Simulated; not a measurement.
Gas-phase electronic energies from the program, PBE0-D4/def2-TZVP geometries. CCSD(T)/CBS adds triple-zeta CCSD(T) − MP2 to the extrapolated MP2 energy (def2 sets, frozen cores). This one scheme is used for every species, atoms too. DFT in def2-TZVPP. Open shells (•) are unrestricted, without spin–orbit coupling. Spin–orbit coupling would lower the free atoms: a little for B, C.

Consider the atomization: `BC1CC1` → B• + 3 C• + 7 H•.

```
           level  ΔE (kcal/mol)  difference from CCSD(T)/CBS
         PBE0-D4         1041.5                         14.5
         r2SCAN0         1027.4                          0.4
       CAM-B3LYP         1033.9                          6.9
         LC-ωPBE         1034.9                          7.9
     HF/def2-SVP          803.7                       -223.3
    MP2/def2-SVP         1001.8                        -25.2
CCSD(T)/def2-SVP          991.8                        -35.2
  MP2/def2-TZVPP         1020.8                         -6.2
   HF/def2-QZVPP          790.2                       -236.8
  MP2/def2-QZVPP         1032.8                          5.8
     CCSD(T)/CBS         1027.0                            0
```

Largest T1 diagnostic among the species: 0.014.

The D4 term adds +6.4 kcal/mol with B3LYP and +3.3 kcal/mol with PBE0; it sums over pairs of atoms, weighted by their polarisabilities, and B3LYP, whose exchange is more repulsive, gets the larger term. In def2-TZVPP, CCSD(T) changes the Hartree–Fock value by +217.2 kcal/mol (the triples alone add +12.1 kcal/mol) and MP2 changes it by +231.4 kcal/mol; breaking electron pairs costs correlation energy, which Hartree–Fock lacks. At CCSD(T), def2-SVP lies −35.2 kcal/mol from the extrapolated value and def2-TZVPP −20.4 kcal/mol: correlation converges slowly with the basis, and small sets miss more of it in the bonded molecule than in its fragments.

B3LYP here is the variant with VWN-RPA as its local correlation; programs differ in this.

For atomizations the MP2-based limit and the directly extrapolated one differ by several kJ/mol either way, and by 10 to 25 for some Ge, Se and Sn compounds, so smaller differences from it don't rank the levels.

Wall-clock times of runs on species here (11 atoms): LC-wPBE/def2-TZVPP single point, 3.1 s; PBE0-D4/def2-TZVPP single point, 3.2 s; CCSD(T)/def2-SVP single point, 3.8 s; MP2/def2-QZVPP single point, 28 s; CCSD(T)/def2-TZVPP single point, 94 s; PBE0-D4/def2-TZVP vibrational analysis, 2.6 min. They ran on 2 threads of Arm Neoverse V1. The hosts were shared with other jobs. The program was a development build.
